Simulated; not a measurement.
```yaml
crystal:
  periodic: [false, false, false]
  atoms:
    - {symbol: Ga, position_ang: [-0.373832, -0.360779, 0.352583]}
    - {symbol: S, position_ang: [-0.403749, -0.018522, 2.749198]}
    - {symbol: C, position_ang: [1.262396, 0.274349, 2.520233]}
    - {symbol: O, position_ang: [1.962203, 0.558998, 3.604968]}
    - {symbol: C, position_ang: [3.365681, 0.803586, 3.488161]}
    - {symbol: S, position_ang: [1.960571, 0.197914, 0.964817]}
    - {symbol: H, position_ang: [3.715530, 1.011777, 4.505837]}
    - {symbol: H, position_ang: [3.873554, -0.081698, 3.076090]}
    - {symbol: H, position_ang: [3.548716, 1.666707, 2.829933]}
    - {symbol: S, position_ang: [-2.768502, -0.349615, -0.001548]}
    - {symbol: C, position_ang: [-2.507764, 1.310097, -0.304747]}
    - {symbol: O, position_ang: [-3.578956, 2.028981, -0.592875]}
    - {symbol: Xx, position_ang: [-3.435806, 3.429211, -0.842323]}
    - {symbol: S, position_ang: [-0.939128, 1.978506, -0.232584]}
    - {symbol: H, position_ang: [-4.447243, 3.798147, -1.047935]}
    - {symbol: H, position_ang: [-3.010720, 3.931644, 0.039904]}
    - {symbol: H, position_ang: [-2.777340, 3.596837, -1.708377]}
    - {symbol: S, position_ang: [-0.060538, -2.760796, 0.376940]}
    - {symbol: C, position_ang: [0.269785, -2.527185, -1.281573]}
    - {symbol: O, position_ang: [0.559173, -3.611498, -1.980018]}
    - {symbol: C, position_ang: [0.837938, -3.491004, -3.376807]}
    - {symbol: S, position_ang: [0.223009, -0.967840, -1.973683]}
    - {symbol: H, position_ang: [1.044891, -4.509115, -3.726157]}
    - {symbol: H, position_ang: [-0.031162, -3.068505, -3.903690]}
    - {symbol: H, position_ang: [1.711284, -2.840207, -3.536376]}
basis:
  gaussian: {orbitals: cc-pVDZ}
hamiltonian: {xc: {name: PBE}, dispersion: d3bjatm}
scf: {omitted_lower_state_checks: [starts]}
```

```sh
$ dft run in.yaml --threads 2 --pin off --events-out ev --progress --plain --max-ram 20480MiB --backend cuda --devices 0, --max-vram 18GiB
```

(1) Predict how the program answers.

Answers

(1) The input was rejected before any iteration. An element symbol is wrong.
```
Error: YAML parse error: error: line 16 column 16: `Xx` is not an element symbol (H … Og, case-exact)
14 |     - {symbol: C, position_ang: [-2.507764, 1.310097, -0.304747]}
15 |     - {symbol: O, position_ang: [-3.578956, 2.028981, -0.592875]}
16 |     - {symbol: Xx, position_ang: [-3.435806, 3.429211, -0.842323]}
17 |     - {symbol: S, position_ang: [-0.939128, 1.978506, -0.232584]}
18 |     - {symbol: H, position_ang: [-4.447243, 3.798147, -1.047935]}
```

Cost: the run behind this (25 atoms in its input) lasted 0.05 s of wall time on one NVIDIA H100 GPU, with 2 threads of AMD EPYC 7R13. The host and GPU were shared, so the time is rough. The program was a development build.
